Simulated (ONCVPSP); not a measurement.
# Pseudopotential generation for francium (Fr): ONCV, PBEsol, scalar-relativistic.

Input for ONCVPSP 4.0.1:

```
# ATOM AND REFERENCE CONFIGURATION
# atsym  z   nc   nv     iexc    psfile
  Fr 87.00   13    4  -116133      upf
#
#   n    l    f
    1    0    2.00
    2    0    2.00
    2    1    6.00
    3    0    2.00
    3    1    6.00
    3    2   10.00
    4    0    2.00
    4    1    6.00
    4    2   10.00
    4    3   14.00
    5    0    2.00
    5    1    6.00
    5    2   10.00
    6    0    2.00
    6    1    6.00
    7    0    0.75
    7    1    0.25
#
# PSEUDOPOTENTIAL AND OPTIMIZATION
# lmax
    2
#
#   l,   rc,      ep,       ncon, nbas, qcut
    0    3.35    0.00    4    8    3.70
    1    4.00    0.00    4    7    3.10
    2    3.80    0.03    4    7    2.60
#
# LOCAL POTENTIAL
# lloc, lpopt,  rc(5),   dvloc0
    4    1    2.90    6.00
#
# VANDERBILT-KLEINMAN-BYLANDER PROJECTORs
# l, nproj, debl
    0    2    1.70
    1    2    1.30
    2    2    2.90
#
# MODEL CORE CHARGE
# icmod, fcfact, rcfact
    0    0.00    0.00
#
# LOG DERIVATIVE ANALYSIS
# epsh1, epsh2, depsh
   -3.00    5.00    0.02
#
# OUTPUT GRID
# rlmax, drl
    6.00    0.01
#
# TEST CONFIGURATIONS
# ncnf
    4
# nvcnf
#   n    l    f
    4
    6    0    2.00
    6    1    6.00
    7    0    1.00
    7    1    0.00
#
    4
    6    0    2.00
    6    1    6.00
    7    0    0.00
    7    1    0.00
#
    4
    6    0    2.00
    6    1    6.00
    7    0    0.50
    7    1    0.00
#
    4
    6    0    2.00
    6    1    6.00
    7    0    0.00
    7    1    1.00
#
```

Command:

```bash
oncvpsp.x < Fr.dat > Fr.out
```

Output (shortened: citation, most of the input echo, consistency checks and plot data are left out):

```
ONCVPSP  (Optimized Norm-Conservinng Vanderbilt PSeudopotential)
scalar-relativistic version 4.0.1

#   n    l    f        energy (Ha)
    1    0    2.00    -3.7259075E+03
    2    0    2.00    -6.8162775E+02
    2    1    6.00    -5.7598592E+02
    3    0    2.00    -1.6814170E+02
    3    1    6.00    -1.3838473E+02
    3    2   10.00    -1.1039386E+02
    4    0    2.00    -4.0677126E+01
    4    1    6.00    -3.0941640E+01
    4    2   10.00    -2.0417114E+01
    4    3   14.00    -8.9896560E+00
    5    0    2.00    -8.1652265E+00
    5    1    6.00    -5.2882506E+00
    5    2   10.00    -2.1318707E+00
    6    0    2.00    -1.0631681E+00
    6    1    6.00    -4.6414386E-01
    7    0    0.75    -8.7260928E-02
    7    1    0.25    -2.8945574E-02

Reference configufation results
  iterations    27
  all-electron total energy (Ha)   -2.42524053D+04

Begin loop to  construct optimized pseudo wave functions
and semi-local pseudopoentials for all angular momenta

Calculating optimized projector #   1

 for l=   0

    Fraction of norm inside rc  0.987253
    Optimizing pswf for qcut=   3.70 a_B^-1,  ecut=   6.83 Ha
    Residual kinetic energy error=  4.58D-07 Ha

    Energy error per electron        Cutoff
         Ha          eV             Ha
         0.01000     0.27211        1.48
         0.00100     0.02721        2.61
         0.00010     0.00272        4.66
         0.00001     0.00027        5.62

Calculating optimized projector #   2

 for l=   0

    Fraction of norm inside rc  0.114191
    Optimizing pswf for qcut=   3.70 a_B^-1,  ecut=   6.83 Ha
    Residual kinetic energy error=  2.46D-06 Ha

    Energy error per electron        Cutoff
         Ha          eV             Ha
         0.01000     0.27211        1.21
         0.00100     0.02721        2.59
         0.00010     0.00272        4.92
         0.00001     0.00027        6.23

Calculating optimized projector #   1

 for l=   1

    Fraction of norm inside rc  0.968235
    Optimizing pswf for qcut=   3.10 a_B^-1,  ecut=   4.80 Ha
    Residual kinetic energy error=  2.50D-06 Ha

    Energy error per electron        Cutoff
         Ha          eV             Ha
         0.01000     0.27211        2.33
         0.00100     0.02721        3.21
         0.00010     0.00272        3.80
         0.00001     0.00027        4.45

Calculating optimized projector #   2

 for l=   1

    Fraction of norm inside rc  0.037949
    Optimizing pswf for qcut=   3.10 a_B^-1,  ecut=   4.80 Ha
    Residual kinetic energy error=  2.25D-07 Ha

    Energy error per electron        Cutoff
         Ha          eV             Ha
         0.01000     0.27211        1.21
         0.00100     0.02721        2.23
         0.00010     0.00272        3.10
         0.00001     0.00027        3.70

WARNING wellstate: moderately localized bound state found for n= 6 l=  2
WARNING scattering state with energy  0.05000000
WARNING will be used for the first projector

   Wellstate for l =  2  n =  7
     eigenvalue =   0.0500
     asymptotic potential =   0.5500
     half-point radius = 26.7032

   Wellstate for l =  2  n = 10
     eigenvalue =   2.9500
     asymptotic potential =   3.4500
     half-point radius =  6.3245

Calculating optimized projector #   1

 for l=   2

    Fraction of norm inside rc  0.161314
    Optimizing pswf for qcut=   2.60 a_B^-1,  ecut=   3.39 Ha
    Residual kinetic energy error=  3.49D-05 Ha

    Energy error per electron        Cutoff
         Ha          eV             Ha
         0.01000     0.27211        1.32
         0.00100     0.02721        2.24
         0.00010     0.00272        3.04
         0.00001     0.00027        5.00

Calculating optimized projector #   2

 for l=   2

    Fraction of norm inside rc  0.193155
    Optimizing pswf for qcut=   2.60 a_B^-1,  ecut=   3.39 Ha
    Residual kinetic energy error=  4.41D-01 Ha

    Energy error per electron        Cutoff
         Ha          eV             Ha
         0.01000     0.27211        4.88
         0.00100     0.02721        7.43
         0.00010     0.00272       13.87
         0.00001     0.00027       16.05

Construct Vanderbilt / Kleinmman-Bylander projectors

B matrix Hermiticity error, ll=   0
   1   2    5.3989E-05

  Orthonormal projector coefficients -3.6237E+00 -5.8457E-01

B matrix Hermiticity error, ll=   1
   1   2    1.0672E-05

  Orthonormal projector coefficients -3.2839E+00 -1.0358E+00

B matrix Hermiticity error, ll=   2
   1   2    3.9864E-05

  Orthonormal projector coefficients -2.2224E+00 -7.0841E-01

Pseudoatom total energy  -19.595575

Diagnostic tests using Vanderbilt-Kleinman-Bylander pseudopotentials
  1 or more projectors used as specified by nproj input data

   l    rcore       rmatch      e in        delta e   norm test  slope test

   0   3.3648674   3.4670320  -1.0631681   0.0000001   1.0001310   1.0001229
   0   3.3648674   3.4670320  -0.0872609   0.0000001   1.0000080   1.0000063

   1   4.0022977   4.1238161  -0.4641439  -0.0000001   1.0000629   1.0000612
   1   4.0022977   4.1238161  -0.0289456   0.0000001   1.0000062   1.0000055

   2   3.8152723   3.9311123   0.0500000   0.0000001   1.0000138   1.0000138
   2   3.8152723   3.9311123   2.9500000   0.0000276   1.0000575   1.0000575

 Testing for bound ghosts
   n   l    E NL Schr. Eq   E Basis Diag.   E Cutoff

   1   0       -1.063168       -1.063149     23.47
   2   0       -0.087261       -0.080074     23.47

   2   1       -0.464144       -0.464089     14.04
   3   1       -0.028945       -0.015050     14.04

   3   2       -0.015789       -0.007494     17.72

 Testing for highly-localized positive-energy ghosts
       l    <radius>/rc     E Basis Diag.   E Cutoff

Test configuration 0

   n   l     f        eae           eps        diff
   1   0  2.0000-3725.90751229
   2   0  2.0000 -681.62775408
   2   1  6.0000 -575.98591784
   3   0  2.0000 -168.14170089
   3   1  6.0000 -138.38473256
   3   2 10.0000 -110.39386246
   4   0  2.0000  -40.67712564
   4   1  6.0000  -30.94163968
   4   2 10.0000  -20.41711439
   4   3 14.0000   -8.98965601
   5   0  2.0000   -8.16522645
   5   1  6.0000   -5.28825057
   5   2 10.0000   -2.13187067
   6   0  2.0000   -1.06316811   -1.06316804    6.95D-08
   6   1  6.0000   -0.46414386   -0.46414392   -5.34D-08
   7   0  0.7500   -0.08726093   -0.08726081    1.22D-07
   7   1  0.2500   -0.02894557   -0.02894547    9.92D-08

    Total energies and differences
      AE_ref= -2.42524053D+04  AE_tst= -2.42524053D+04  dif=  0.00D+00
      PS_ref= -1.95955746D+01  PS_tst= -1.95955746D+01  dif=  3.00D-11
      PSP excitation error= -3.00D-11

Test configuration 1

   n   l     f        eae           eps        diff
   1   0  2.0000-3725.89292583
   2   0  2.0000 -681.61315925
   2   1  6.0000 -575.97132875
   3   0  2.0000 -168.12708931
   3   1  6.0000 -138.37012183
   3   2 10.0000 -110.37925153
   4   0  2.0000  -40.66251118
   4   1  6.0000  -30.92702658
   4   2 10.0000  -20.40250219
   4   3 14.0000   -8.97504346
   5   0  2.0000   -8.15062782
   5   1  6.0000   -5.27366543
   5   2 10.0000   -2.11730889
   6   0  2.0000   -1.04856500   -1.04852102    4.40D-05
   6   1  6.0000   -0.44997080   -0.44999093   -2.01D-05
   7   0  1.0000   -0.07974543   -0.07974334    2.09D-06

    Total energies and differences
      AE_ref= -2.42524053D+04  AE_tst= -2.42524199D+04  dif= -1.46D-02
      PS_ref= -1.95955746D+01  PS_tst= -1.96101495D+01  dif= -1.46D-02
      PSP excitation error= -2.43D-06

Test configuration 2

   n   l     f        eae           eps        diff
   1   0  2.0000-3726.08800031
   2   0  2.0000 -681.80819298
   2   1  6.0000 -576.16634395
   3   0  2.0000 -168.32215060
   3   1  6.0000 -138.56517940
   3   2 10.0000 -110.57431086
   4   0  2.0000  -40.85754523
   4   1  6.0000  -31.12204959
   4   2 10.0000  -20.59751623
   4   3 14.0000   -9.17005460
   5   0  2.0000   -8.34547495
   5   1  6.0000   -5.46841937
   5   2 10.0000   -2.31187002
   6   0  2.0000   -1.24264738   -1.24290899   -2.62D-04
   6   1  6.0000   -0.64120160   -0.64116939    3.22D-05

    Total energies and differences
      AE_ref= -2.42524053D+04  AE_tst= -2.42522740D+04  dif=  1.31D-01
      PS_ref= -1.95955746D+01  PS_tst= -1.94642085D+01  dif=  1.31D-01
      PSP excitation error= -1.11D-05

Test configuration 3

   n   l     f        eae           eps        diff
   1   0  2.0000-3725.98442620
   2   0  2.0000 -681.70464425
   2   1  6.0000 -576.06280693
   3   0  2.0000 -168.21858461
   3   1  6.0000 -138.46161576
   3   2 10.0000 -110.47074608
   4   0  2.0000  -40.75399664
   4   1  6.0000  -31.01850798
   4   2 10.0000  -20.49398029
   4   3 14.0000   -9.06652049
   5   0  2.0000   -8.24204451
   5   1  6.0000   -5.36504755
   5   2 10.0000   -2.20861867
   6   0  2.0000   -1.13973534   -1.13980615   -7.08D-05
   6   1  6.0000   -0.54016417   -0.54016292    1.25D-06
   7   0  0.5000   -0.14481288   -0.14481276    1.17D-07

    Total energies and differences
      AE_ref= -2.42524053D+04  AE_tst= -2.42523640D+04  dif=  4.13D-02
      PS_ref= -1.95955746D+01  PS_tst= -1.95542584D+01  dif=  4.13D-02
      PSP excitation error= -5.70D-06

Test configuration 4

   n   l     f        eae           eps        diff
   1   0  2.0000-3725.94870823
   2   0  2.0000 -681.66897305
   2   1  6.0000 -576.02711869
   3   0  2.0000 -168.18297198
   3   1  6.0000 -138.42600092
   3   2 10.0000 -110.43513146
   4   0  2.0000  -40.71840415
   4   1  6.0000  -30.98291355
   4   2 10.0000  -20.45838510
   4   3 14.0000   -9.03092764
   5   0  2.0000   -8.20644821
   5   1  6.0000   -5.32942748
   5   2 10.0000   -2.17296827
   6   0  2.0000   -1.10429466   -1.10444951   -1.55D-04
   6   1  6.0000   -0.50375069   -0.50369935    5.13D-05
   7   1  1.0000   -0.04619898   -0.04619806    9.12D-07

    Total energies and differences
      AE_ref= -2.42524053D+04  AE_tst= -2.42523614D+04  dif=  4.40D-02
      PS_ref= -1.95955746D+01  PS_tst= -1.95516236D+01  dif=  4.40D-02
      PSP excitation error=  2.62D-06
```

The run took about 4.7 s on one core of a shared server CPU.
